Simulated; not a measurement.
Reactions of CH3LiO (`[Li][O]C`).

Gas-phase electronic energies from the program, PBE0-D4/def2-TZVP geometries. CBS: MP2 limit from def2 TZ/QZ plus the TZ coupled-cluster correction, frozen cores. This one scheme is used for every species. DFT in def2-TZVPP. Elements past krypton have def2 core potentials. For I, In, Li outer-core shells are correlated without core-valence functions, which leaves a few kJ/mol of doubt a bond. One conformer a species, not always the lowest.

```
                                                                                 reaction  PBE0-D4 (eV)  CCSD/CBS(def2) (eV)  ωB97M-V (eV)  r2SCAN-D4 (eV)  CCSD(T)/CBS(def2) (eV)
                               `[Li][O]C` + `C[Si](C)(C)O` → `[Li][O][Si](C)(C)C` + CH₃OH         -0.30                -0.37         -0.31           -0.31                   -0.37
                                                    `[Li][O]C` + H₂S → `[Li][SH]` + CH₃OH         -0.24                -0.26         -0.20           -0.21                   -0.25
                                                    `[Li][O]C` + H₂O → `[Li][OH]` + CH₃OH          0.06                 0.02          0.02            0.04                    0.03
`[Li][O]C` + `[F][In-]1([Cl])[O]C=CC=[O+]1` → `[Li-]1[O]C=CC=[O+]1` + `C[O][In]([F])[Cl]`         -0.43                -0.31         -0.38           -0.42                   -0.31
                                       `[Li][O]C` + `CSC(O)=S` → `COC(=S)SC` + `[Li][OH]`         -0.06                -0.12         -0.09           -0.08                   -0.14
                                                      `[Li][O]C` + HI → `[Li][I]` + CH₃OH         -1.27                -1.31         -1.24           -1.24                   -1.28
                                 `[Li][O]C` + `CO[SiH](F)S` → `CO[SiH](F)SC` + `[Li][OH]`         -0.45                -0.49         -0.45           -0.44                   -0.51
```

Largest T1 diagnostic: 0.018, for `[Li-]1[O]C=CC=[O+]1`.

Wall times of runs on species here (2 to 15 atoms): PBE0-D4/def2-TZVPP single point (17 runs), 0.2 to 9 s each on 2 to 4 threads, plus one NVIDIA H100 GPU for 4 of the runs; PBE0-D4/def2-TZVP vibrational analysis (14 runs), 0.8 s to 3.9 min each on 2 to 4 threads, plus one NVIDIA H100 GPU for 3 of the runs. They ran on various AMD EPYC, Arm Neoverse and Intel Xeon processors (where recorded). Some hosts and some GPUs were shared, and the program was a development build.
